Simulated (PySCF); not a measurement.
These 7 structures share the formula C3H7FSi. Method used: PBE0-D3(BJ)/def2-SVP geometry optimisation, gas phase (PySCF 2.14.0). Energies are electronic, without zero-point or thermal terms, for one conformer each. No frequencies were run at this level. Point groups hold within 0.08 Å.

Task: Order them by energy at this level, lowest first, and give relative energies in kcal/mol.
A. `[F:1][C@H:2]1[CH2:3][CH2:4][SiH2:5]1` with F1–C2–C3–C4 152°, C2–C3–C4–Si5 -27°, C3–C4–Si5–C2 21°, F1–C2–Si5–C4 -140°
B. `[F:1][CH2:2][SiH:3]1[CH2:4][CH2:5]1` with F1–C2–Si3–C4 28°
C. `[CH2:1]=[CH:2][C@H:3]([F:4])[SiH3:5]` with C1–C2–C3–F4 -142°
D. `[F:1][SiH:2]1[CH2:3][CH2:4][CH2:5]1` with F1–Si2–C3–C4 138°, Si2–C3–C4–C5 -24°, C3–C4–C5–Si2 24°, F1–Si2–C5–C4 -138°
E. `FC1([SiH3])CC1`
F. `C/C(F)=C\[SiH3]`
G. `[CH2:1]=[CH:2][CH2:3][SiH2:4][F:5]` with C1–C2–C3–Si4 -90°, C2–C3–Si4–F5 -174°

Result: D (0.0), G (11.1), F (46.0), A (49.5), E (58.7), C (60.9), B (62.4).

As drawn, the lowest has a four-membered ring and an Si–F bond, which the highest lacks; the highest has a three-membered ring, which the lowest lacks. Neighbours under 2.5 kcal/mol apart (FC1([SiH3])CC1 and C=C[C@H](F)[SiH3]; C=C[C@H](F)[SiH3] and FC[SiH]1CC1) can change places with a better method, another conformer or zero-point energy.

```json
{"SMILES": "F[SiH]1CCC1", "E (Eh)": "-507.30453", "E rel (kcal/mol)": "0.0", "dipole (D)": "1.71", "point group": "Cs", "A, B, C (MHz)": "7931, 3042, 2544"}
{"SMILES": "C=CC[SiH2]F", "E (Eh)": "-507.28686", "E rel (kcal/mol)": "11.1", "dipole (D)": "1.52", "point group": "C1", "A, B, C (MHz)": "12459, 1777, 1699"}
{"SMILES": "C/C(F)=C\\[SiH3]", "E (Eh)": "-507.23131", "E rel (kcal/mol)": "46.0", "dipole (D)": "1.10", "point group": "near Cs", "A, B, C (MHz)": "8334, 2094, 1725"}
{"SMILES": "F[C@H]1CC[SiH2]1", "E (Eh)": "-507.22560", "E rel (kcal/mol)": "49.5", "dipole (D)": "1.78", "point group": "C1", "A, B, C (MHz)": "6214, 3428, 2447"}
{"SMILES": "FC1([SiH3])CC1", "E (Eh)": "-507.21094", "E rel (kcal/mol)": "58.7", "dipole (D)": "1.47", "point group": "Cs", "A, B, C (MHz)": "5831, 3155, 2516"}
{"SMILES": "C=C[C@H](F)[SiH3]", "E (Eh)": "-507.20754", "E rel (kcal/mol)": "60.9", "dipole (D)": "1.57", "point group": "C1", "A, B, C (MHz)": "5132, 2801, 1987"}
{"SMILES": "FC[SiH]1CC1", "E (Eh)": "-507.20508", "E rel (kcal/mol)": "62.4", "dipole (D)": "1.45", "point group": "Cs", "A, B, C (MHz)": "6859, 2775, 2393"}
```

Time and hardware: 7 timed runs behind this (PBE0-D3(BJ)/def2-SVP geometry optimisation; inputs of 12 atoms) took 17 to 73 s of wall time each (median 41 s), on one thread of Arm Neoverse V1 or Intel Xeon Platinum 8488C (where recorded). Some hosts were shared with other jobs, which can slow a run.
